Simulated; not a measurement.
Isolated molecules relaxed with PBE0-D4/def2-TZVP; ΔE leaves out vibrations. CBS: MP2 limit from def2 TZ/QZ plus the TZ coupled-cluster correction, frozen cores. Functionals use def2-TZVPP. B3LYP here is the variant with VWN-RPA as its local correlation; programs differ in this. Elements past krypton have def2 core potentials. For Te outer-core shells are correlated without core-valence functions, which leaves a few kJ/mol of doubt a bond. Each species was taken in one conformer, which may not be the lowest.

Reaction (substitution at a C–Si bond): `[SiH3][SiH2]C[TeH]` + CH₃NH₂ → `CNC[TeH]` + `[SiH3][SiH3]`

(1) Is it downhill or uphill in electronic energy at CCSD(T)/CBS, and by how much? (An estimate is asked.)

(2) What do these levels give: PBE-D4, r2SCAN-D4, ωB97M-V, PBE, r2SCAN, B3LYP, HF/def2-TZVPP, MP2/def2-TZVPP, CCSD(T)/def2-TZVPP, MP2/def2-QZVPP, SCS-MP2/def2-QZVPP, CCSD/CBS(def2)? (Estimate.)

Largest T1 diagnostic among the species: 0.013.

## Answers

(1) The program gave: Uphill: ΔE = +0.74 eV.

(2) Computed: PBE-D4 0.67, r2SCAN-D4 0.68, ωB97M-V 0.71, PBE 0.61, r2SCAN 0.67, B3LYP 0.57, HF/def2-TZVPP 0.57, MP2/def2-TZVPP 0.75, CCSD(T)/def2-TZVPP 0.69, MP2/def2-QZVPP 0.78, SCS-MP2/def2-QZVPP 0.72, CCSD/CBS(def2) 0.73 eV.

In def2-TZVPP, CCSD(T) changes the Hartree–Fock value by +0.12 eV (the triples alone add +0.01 eV) and MP2 changes it by +0.18 eV. From PBE to PBE0 (25 % exact exchange), in def2-TZVPP and without D4, ΔE moves by +0.03 eV.

Wall-clock times of runs on species here (7 to 12 atoms): PBE-D4/def2-TZVPP single point (4 runs), 1.1 to 2.9 s each; B97M-V/def2-TZVPP single point (3 runs), 3.6 to 9 s each; MP2/def2-QZVPP single point (4 runs), 4.9 to 26 s each; CCSD(T)/def2-TZVPP single point (4 runs), 6.5 s to 3.8 min each. They ran on 2 to 4 threads of AMD EPYC 7B13 (where recorded). Some hosts were shared, and the program was a development build.
